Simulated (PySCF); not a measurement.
## Steps of a relaxation of [Hg(Cp)]+

[Hg(Cp)]+ (singlet; a saddle point, relaxed within its symmetry). PySCF 2.14.0, RKS PBE0, Hg def2-SVP with ECP60, C def2-SVP, H def2-SVP; non-relativistic Hamiltonian with scalar-relativistic core potentials where named; density fitting; no spin-orbit coupling. Origin of the start: template. Columns: position (Å) and force (eV/Å). Energies are counted from the last step; some of the 6 steps are shown. Forces carry noise of the integration grid, about 0.01 to 0.03 eV/Å.

Run from Python with OMP_NUM_THREADS=2. Where DIIS fails, smearing, a level shift and second-order steps follow.
It took 28 s on 2 threads of Arm Neoverse V2, with other jobs on the host, from the converged density of the start.

```xyz
11
step 0  E = 0.909 eV
Hg    0.0000    0.0000   -0.4427     0.00    0.00   -7.09
C     1.2100    0.0000    1.3707     1.76    0.00    1.39
C     0.3739    1.1508    1.3707     0.54    1.67    1.38
C    -0.9789    0.7112    1.3707    -1.42    1.03    1.38
C    -0.9789   -0.7112    1.3707    -1.42   -1.03    1.38
C     0.3739   -1.1508    1.3707     0.54   -1.67    1.38
H     2.3000    0.0000    1.4207    -0.04    0.00    0.03
H     0.7107    2.1874    1.4207    -0.01   -0.03    0.03
H    -1.8607    1.3519    1.4207     0.03   -0.02    0.03
H    -1.8607   -1.3519    1.4207     0.03    0.02    0.03
H     0.7107   -2.1874    1.4207    -0.01    0.03    0.03
```

```xyz
11
step 2  E = 0.031 eV
Hg    0.0000    0.0000   -0.6398     0.00    0.00   -1.04
C     1.2265    0.0000    1.3897     0.12    0.00    0.19
C     0.3790    1.1665    1.3897     0.03    0.11    0.18
C    -0.9923    0.7209    1.3897    -0.09    0.07    0.18
C    -0.9923   -0.7209    1.3897    -0.09   -0.07    0.18
C     0.3790   -1.1665    1.3897     0.03   -0.11    0.18
H     2.3163    0.0000    1.4413    -0.02    0.00    0.02
H     0.7158    2.2029    1.4413    -0.01   -0.02    0.03
H    -1.8739    1.3615    1.4413     0.02   -0.01    0.02
H    -1.8739   -1.3615    1.4413     0.02    0.01    0.02
H     0.7157   -2.2029    1.4413    -0.01    0.02    0.03
```

```xyz
11
step 3  E = 0.002 eV
Hg    0.0000    0.0000   -0.6864     0.00    0.00   -0.22
C     1.2266    0.0000    1.3896     0.04    0.00    0.04
C     0.3790    1.1665    1.3896     0.01    0.03    0.04
C    -0.9923    0.7210    1.3896    -0.02    0.02    0.04
C    -0.9923   -0.7209    1.3896    -0.02   -0.02    0.04
C     0.3790   -1.1665    1.3896     0.01   -0.03    0.04
H     2.3152    0.0000    1.4507     0.00    0.00    0.01
H     0.7154    2.2019    1.4507     0.00    0.00    0.01
H    -1.8730    1.3608    1.4507     0.00    0.00    0.01
H    -1.8730   -1.3608    1.4507     0.00    0.00    0.01
H     0.7154   -2.2019    1.4507     0.00    0.00    0.01
```

Problem. Where does the relaxation end?

Solution. It converges at step 5 in C5v:
```xyz
11
step 5  E = 0
Hg    0.0000    0.0000   -0.6998
C     1.2269    0.0000    1.3894
C     0.3791    1.1669    1.3894
C    -0.9926    0.7212    1.3894
C    -0.9926   -0.7212    1.3894
C     0.3791   -1.1669    1.3894
H     2.3155    0.0000    1.4535
H     0.7155    2.2022    1.4535
H    -1.8733    1.3610    1.4535
H    -1.8733   -1.3610    1.4535
H     0.7155   -2.2022    1.4535
```

Problem. How did the contacts change?

Solution. 
```
    contact  start (Å)  end (Å)
Hg1–C4 (Cp)      2.180    2.423
Hg1–C6 (Cp)      2.180    2.423
```
